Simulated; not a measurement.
Total energies of `C[C](=O)[GaH][SiH3]`.

```csv
atom,x (Å),y (Å),z (Å)
C1,1.1191,1.4907,-1.5193
C2,0.6667,1.0607,-0.1662
O3,1.3743,1.1523,0.8237
Ga4,-0.9561,0.2647,0.6756
Si5,-0.9550,-2.1087,1.0676
H6,2.1372,1.8852,-1.4905
H7,1.0614,0.6379,-2.2027
H8,0.4287,2.2472,-1.9044
H9,-1.9621,1.2857,1.3142
H10,0.3459,-2.7244,0.6889
H11,-1.2451,-2.4538,2.4862
H12,-2.0150,-2.7374,0.2269
```

Total charge 0; spin multiplicity 1. Correlated methods include outer-core shells of Ga, which these sets cover unevenly. Scalar relativity is left out up to krypton. Geometry: relaxed with PBE0-D4/def2-TZVP. It is one conformer, not always the lowest. Basis def2-TZVPP, the Gaussian-basis code of the program.

RPA on PBE orbitals: Hartree–Fock energy of these orbitals -2366.81082 Eh, correlation -1.52419 Eh (frozen core).

| functional | energy without D4 (Eh) | D4 term (kJ/mol) |
| --- | --- | --- |
| LDA (SPW92) | -2364.54794 | – |
| PBE | -2369.40572 | -25.0 |
| revPBE | -2369.79315 | -69.5 |
| BLYP | -2370.05204 | -53.6 |
| B97M-V | -2369.57541 | – |
| PBE0 | -2369.48026 | -21.4 |
| B3LYP | -2370.11692 | -40.4 |
| r2SCAN0 | -2369.85959 | -7.5 |
| CAM-B3LYP | -2370.08837 | -22.1 |
| LC-ωPBE | -2369.59550 | – |
| ωB97X-V | -2369.76449 | – |
| ωB97M-V | -2369.83764 | – |
| B2PLYP | -2369.42525 | – |
| PBE-QIDH | -2369.03132 | – |

Task: Give the same for r2SCAN, r2SCANh, HSE06 (plane-wave form), BHLYP. (Best estimate.)

Result: Computed: 
```csv
functional,energy without D4 (Eh),D4 term (kJ/mol)
r2SCAN,-2369.91360,-6.3
r2SCANh,-2369.89115,-6.7
HSE06 (plane-wave form),-2369.46470,-20.2
BHLYP,-2369.91834,-33.7
```

B3LYP takes the VWN-RPA correlation (the form of Gaussian; ORCA's B3LYP/G). HSE06 is the plane-wave form, built on full-range PBE exchange. The double hybrids freeze the cores in their second-order part.

LC-ωPBE has ω = 0.4 bohr⁻¹.

Wall-clock times of runs on this molecule (12 atoms): LC-wPBE/def2-TZVPP single point, 3.5 s; PBE0-D4/def2-TZVPP single point, 4.4 s; wB97X-V/def2-TZVPP single point, 11 s; wB97M-V/def2-TZVPP single point, 16 s; PBE0-D4/def2-TZVP relaxation, 2.1 min; PBE0-D4/def2-TZVP vibrational analysis, 4 min. They ran on 4 threads of Arm Neoverse V2. The hosts were shared, and the program was a development build.
